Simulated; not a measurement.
Stepwise reaction of `C[N](C)[Ge][N](C)C` with water, as a gas-phase model of exchange steps in deposition or etching. ΔE in kJ/mol.

Gas-phase electronic energies from the program, PBE0-D4/def2-TZVP geometries. CCSD(T)/CBS is the MP2 limit (def2-TZVPP, def2-QZVPP) plus CCSD(T) − MP2 in def2-TZVPP, frozen cores. This one scheme is used for every species. DFT in def2-TZVPP. B3LYP here is the variant with VWN-RPA as its local correlation; programs differ in this. For Ge outer-core shells are correlated without core-valence functions, which leaves a few kJ/mol of doubt a bond. Scalar relativity is left out up to krypton. One conformer a species, not always the lowest.

```tsv
step	reaction	PBE-D4	B3LYP-D4	ωB97M-V	CCSD(T)/CBS
1	`C[N](C)[Ge][N](C)C` + H₂O → `C[N](C)[Ge][OH]` + `CNC`	-32.1	-34.6	-37.4	-26.7
2	`C[N](C)[Ge][OH]` + H₂O → `[OH][Ge][OH]` + `CNC`	-14.9	-18.6	-23.7	-11.5
```

Task: By hand: ΔE of the 2 steps together at CCSD(T)/CBS.

Result: (-26.7) + (-11.5) = -38.2 kJ/mol, or -19.1 kJ/mol a step.

In ΔE each step is higher than the one before. All are downhill at CCSD(T)/CBS. PBE-D4 differs from CCSD(T)/CBS by -5.4 to -3.4 kJ/mol a step. Isolated molecules leave out the surface, adducts and barriers. Largest T1 diagnostic: 0.015.

Wall times of runs on species here (3 to 12 atoms): CCSD(T)/def2-QZVPP single point, 1.4 s on 2 threads; PBE0-D4/def2-TZVP vibrational analysis (4 runs), 0.8 s to 3 min each on 2 to 4 threads. The processor was Arm Neoverse V2 (where recorded). Some hosts were shared, so the times are rough. The program was a development build.
